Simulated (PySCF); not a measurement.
C₆H₁₄B, charge +1, singlet, at a GFN2-xTB geometry (a state made from the parent by changing its charge); PBE/STO-3G (PySCF).

Here is a job for PySCF.
```python
from pyscf import gto, scf, dft

mol = gto.Mole()
mol.atom = '''
    C    -2.326163   -1.088609    0.556345
    C    -1.343630   -0.703060   -0.432386
    B     0.051465   -0.224268   -0.220943
    C     0.358497    1.326896   -0.030411
    C    -0.807596    2.285145    0.158131
    C     1.299286   -1.217948   -0.216442
    C     2.677526   -0.616039   -0.007341
    H    -1.943501   -1.107427    1.572863
    H    -3.181056   -0.402277    0.491524
    H    -2.771478   -2.054093    0.290823
    H    -1.713250   -0.727061   -1.456927
    H     0.928985    1.613540   -0.919998
    H     1.051393    1.425368    0.808772
    H    -1.473780    2.285070   -0.700488
    H    -0.419380    3.294614    0.280597
    H    -1.381921    2.044769    1.049081
    H     1.280509   -1.757653   -1.167251
    H     1.108997   -1.969403    0.555073
    H     3.420284   -1.410763   -0.055226
    H     2.767334   -0.141698    0.966241
    H     2.922013    0.110048   -0.777746
'''
mol.basis = 'sto-3g'
mol.charge = 1
mol.spin = 0
mol.verbose = 4
mol.build()

mf = dft.RKS(mol)
mf.xc = 'pbe'
mf.kernel()
```

It wrote (shortened):

```
PySCF version 2.14.0

[INPUT] verbose = 4
[INPUT] num. atoms = 21
[INPUT] num. electrons = 54
[INPUT] charge = 1
[INPUT] spin (= nelec alpha-beta = 2S) = 0
[INPUT] symmetry False subgroup None
[INPUT] Mole.unit = angstrom
[INPUT] Symbol           X                Y                Z      unit          X                Y                Z       unit  Magmom
[INPUT]  1 C     -2.326163000000  -1.088609000000   0.556345000000 AA   -4.395810991097  -2.057172866737   1.051339680771 Bohr   0.0
[INPUT]  2 C     -1.343630000000  -0.703060000000  -0.432386000000 AA   -2.539092712749  -1.328590849137  -0.817091120096 Bohr   0.0
[INPUT]  3 B      0.051465000000  -0.224268000000  -0.220943000000 AA    0.097254755001  -0.423805098504  -0.417521759140 Bohr   0.0
[INPUT]  4 C      0.358497000000   1.326896000000  -0.030411000000 AA    0.677461146478   2.507470035781  -0.057468461174 Bohr   0.0
[INPUT]  5 C     -0.807596000000   2.285145000000   0.158131000000 AA   -1.526135259294   4.318298204919   0.298824281804 Bohr   0.0
[INPUT]  6 C      1.299286000000  -1.217948000000  -0.216442000000 AA    2.455294697482  -2.301588153962  -0.409016101853 Bohr   0.0
[INPUT]  7 C      2.677526000000  -0.616039000000  -0.007341000000 AA    5.059790831402  -1.164144992051  -0.013872479480 Bohr   0.0
[INPUT]  8 H     -1.943501000000  -1.107427000000   1.572863000000 AA   -3.672684612818  -2.092733732949   2.972280301462 Bohr   0.0
[INPUT]  9 H     -3.181056000000  -0.402277000000   0.491524000000 AA   -6.011324626904  -0.760193356212   0.928845743651 Bohr   0.0
[INPUT] 10 H     -2.771478000000  -2.054093000000   0.290823000000 AA   -5.237334380257  -3.881673204386   0.549575820724 Bohr   0.0
[INPUT] 11 H     -1.713250000000  -0.727061000000  -1.456927000000 AA   -3.237573282911  -1.373946165852  -2.753193013484 Bohr   0.0
[INPUT] 12 H      0.928985000000   1.613540000000  -0.919998000000 AA    1.755527223829   3.049148691031  -1.738544255148 Bohr   0.0
[INPUT] 13 H      1.051393000000   1.425368000000   0.808772000000 AA    1.986844819285   2.693555146719   1.528357577217 Bohr   0.0
[INPUT] 14 H     -1.473780000000   2.285070000000  -0.700488000000 AA   -2.785040567861   4.318156475460  -1.323730473544 Bohr   0.0
[INPUT] 15 H     -0.419380000000   3.294614000000   0.280597000000 AA   -0.792513342120   6.225918146158   0.530251481375 Bohr   0.0
[INPUT] 16 H     -1.381921000000   2.044769000000   1.049081000000 AA   -2.611452215785   3.864053398001   1.982475772485 Bohr   0.0
[INPUT] 17 H      1.280509000000  -1.757653000000  -1.167251000000 AA    2.419811310041  -3.321482792020  -2.205784708625 Bohr   0.0
[INPUT] 18 H      1.108997000000  -1.969403000000   0.555073000000 AA    2.095700602964  -3.721632298897   1.048935949141 Bohr   0.0
[INPUT] 19 H      3.420284000000  -1.410763000000  -0.055226000000 AA    6.463400028232  -2.665955696670  -0.104362014955 Bohr   0.0
[INPUT] 20 H      2.767334000000  -0.141698000000   0.966241000000 AA    5.229503355197  -0.267770412399   1.825930860326 Bohr   0.0
[INPUT] 21 H      2.922013000000   0.110048000000  -0.777746000000 AA    5.521804302419   0.207960580556  -1.469726934476 Bohr   0.0

nuclear repulsion = 287.653408174985
number of shells = 35
number of NR pGTOs = 147
number of NR cGTOs = 49
basis = sto-3g
ecp = {}

******** <class 'pyscf.dft.rks.RKS'> ********
method = RKS
initial guess = minao
damping factor = 0
level_shift factor = 0
DIIS = <class 'pyscf.scf.diis.CDIIS'>
diis_start_cycle = 1
diis_space = 8
diis_damp = 0
SCF conv_tol = 1e-09
SCF conv_tol_grad = None
SCF max_cycles = 50
direct_scf = True
direct_scf_tol = 1e-13
XC library pyscf.dft.libxc version 7.1.2
    S. Lehtola, C. Steigemann, M. J. T. Oliveira, and M. A. L. Marques,  SoftwareX 7, 1–5 (2018)
XC functionals = pbe
    J. P. Perdew, K. Burke, and M. Ernzerhof,  Phys. Rev. Lett. 77, 3865 (1996)
    J. P. Perdew, K. Burke, and M. Ernzerhof,  Phys. Rev. Lett. 78, 1396 (1997)
    J. P. Perdew, K. Burke, and M. Ernzerhof,  Phys. Rev. Lett. 77, 3865 (1996)
    J. P. Perdew, K. Burke, and M. Ernzerhof,  Phys. Rev. Lett. 78, 1396 (1997)
radial grids:
    Treutler-Ahlrichs [JCP 102, 346 (1995); DOI:10.1063/1.469408] (M4) radial grids

becke partition: Becke, JCP 88, 2547 (1988); DOI:10.1063/1.454033
pruning grids: <function nwchem_prune>
grids dens level: 3
symmetrized grids: False
atomic radii adjust function: <function treutler_atomic_radii_adjust>
small_rho_cutoff = 0
Set gradient conv threshold to 3.16228e-05
Initial guess from minao.
tot grids = 236072
init E= -258.543146473023
  HOMO = -0.319761678142644  LUMO = -0.15066623328572  gap/eV = 4.60132
cycle= 1 E= -258.088375310627  delta_E= 0.455  |g|= 0.374  |ddm|= 5.38
  HOMO = -0.385276372308701  LUMO = -0.34180324004475  gap/eV = 1.18296
cycle= 2 E= -257.458550531553  delta_E= 0.63  |g|= 1.16  |ddm|= 2.46
  HOMO = -0.409966799966149  LUMO = -0.286666377478267  gap/eV = 3.35518
cycle= 3 E= -258.132944016854  delta_E= -0.674  |g|= 0.186  |ddm|=  2.2
  HOMO = -0.411740252244578  LUMO = -0.310202923861296  gap/eV = 2.76297
cycle= 4 E= -258.146444810954  delta_E= -0.0135  |g|= 0.0301  |ddm|= 0.303
  HOMO = -0.411066865643585  LUMO = -0.316104453540228  gap/eV = 2.58406
cycle= 5 E= -258.146791951966  delta_E= -0.000347  |g|= 0.0123  |ddm|= 0.0728
  HOMO = -0.410523007512249  LUMO = -0.314364727363947  gap/eV = 2.61660
cycle= 6 E= -258.146843278137  delta_E= -5.13e-05  |g|= 0.00306  |ddm|= 0.0199
  HOMO = -0.410810253381207  LUMO = -0.314460887917743  gap/eV = 2.62180
cycle= 7 E= -258.146847498671  delta_E= -4.22e-06  |g|= 0.00045  |ddm|= 0.00644
  HOMO = -0.410789292728411  LUMO = -0.314453224607989  gap/eV = 2.62144
cycle= 8 E= -258.146847583455  delta_E= -8.48e-08  |g|= 0.000174  |ddm|= 0.000978
  HOMO = -0.410786279462795  LUMO = -0.314448670663668  gap/eV = 2.62148
cycle= 9 E= -258.146847593602  delta_E= -1.01e-08  |g|= 4.28e-05  |ddm|= 0.00031
  HOMO = -0.410786421961435  LUMO = -0.314446263385378  gap/eV = 2.62155
cycle= 10 E= -258.146847594344  delta_E= -7.42e-10  |g|= 1.38e-05  |ddm|= 7.71e-05
  HOMO = -0.410787213426936  LUMO = -0.314442904564357  gap/eV = 2.62166
Extra cycle  E= -258.146847593963  delta_E= 3.82e-10  |g|= 3.35e-05  |ddm|= 7.6e-05
converged SCF energy = -258.146847593963
```
